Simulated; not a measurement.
Fr10+, 77 electrons, occupied as [Xe] 4f14 5d9.

Method: scalar-relativistic Kohn-Sham, LDA (Slater exchange, VWN5 correlation), spin-polarised, spherical densities, finite nucleus; open shells are filled with parallel spins first (spin-orbit coupling, left out, can overturn this in heavy ions); Fermi nuclear charge, rms radius 5.6951 fm; computed with a radial shooting solver on a logarithmic mesh with Libxc functionals.

Energy parts (eV):
part                       energy
total                  -658783.80
kinetic                 757637.89
electron-nucleus      -1643333.06
Hartree                 238078.69
exchange-correlation    -11167.32

Orbitals (lengths in bohr, moments of r in powers of bohr):
| orbital | occ. | eigenvalue (eV) | <r> | <r^2> |
|---|---|---|---|---|
| 1s up | 1 | -101379.2 | 0.01481 | 0.0003060 |
| 1s down | 1 | -101379.2 | 0.01481 | 0.0003060 |
| 2s up | 1 | -18668.91 | 0.06226 | 0.004605 |
| 2s down | 1 | -18668.74 | 0.06226 | 0.004605 |
| 2p up | 3 | -15818.45 | 0.05720 | 0.004007 |
| 2p down | 3 | -15818.31 | 0.05720 | 0.004007 |
| 3s up | 1 | -4713.885 | 0.1606 | 0.02953 |
| 3s down | 1 | -4713.793 | 0.1606 | 0.02953 |
| 3p up | 3 | -3910.118 | 0.1636 | 0.03104 |
| 3p down | 3 | -3910.022 | 0.1636 | 0.03104 |
| 3d up | 5 | -3149.099 | 0.1484 | 0.02575 |
| 3d down | 5 | -3148.966 | 0.1484 | 0.02575 |
| 4s up | 1 | -1248.384 | 0.3503 | 0.1385 |
| 4s down | 1 | -1248.215 | 0.3503 | 0.1385 |
| 4p up | 3 | -984.9610 | 0.3751 | 0.1598 |
| 4p down | 3 | -984.7911 | 0.3751 | 0.1598 |
| 4d up | 5 | -698.8661 | 0.3912 | 0.1762 |
| 4d down | 5 | -698.6694 | 0.3911 | 0.1762 |
| 4f up | 7 | -388.0870 | 0.3961 | 0.1851 |
| 4f down | 7 | -387.8667 | 0.3959 | 0.1849 |
| 5s up | 1 | -362.2609 | 0.7437 | 0.6177 |
| 5s down | 1 | -361.4875 | 0.7433 | 0.6171 |
| 5p up | 3 | -282.8270 | 0.8337 | 0.7789 |
| 5p down | 3 | -281.9639 | 0.8335 | 0.7786 |
| 5d up | 5 | -193.7929 | 0.9807 | 1.086 |
| 5d down | 4 | -192.9057 | 0.9811 | 1.087 |

The highest occupied level is 5d down at -192.91 eV. The electron density at the nucleus is 4.438e+06 e/bohr^3 (large components only). Summed over all electrons, <r^2> = 21.81 bohr^2, which gives a Langevin (diamagnetic) susceptibility term of -17.3 x 10^-6 cm^3/mol. For comparison, the ionisation energy in NIST's Atomic Spectra Database is 200 eV (theoretical). In exact Kohn-Sham theory the highest level is minus the ionisation energy, but local and semilocal functionals leave it too shallow, through self-interaction and a potential that decays too fast; potentials with the right tail come closer. Spin moment in Bohr magnetons: 1. The density falls to 0.001 e/bohr^3 at r = 2.31 bohr.

Time and hardware: the calculation behind this took 0.28 s (wall time) on one thread (processor not recorded).
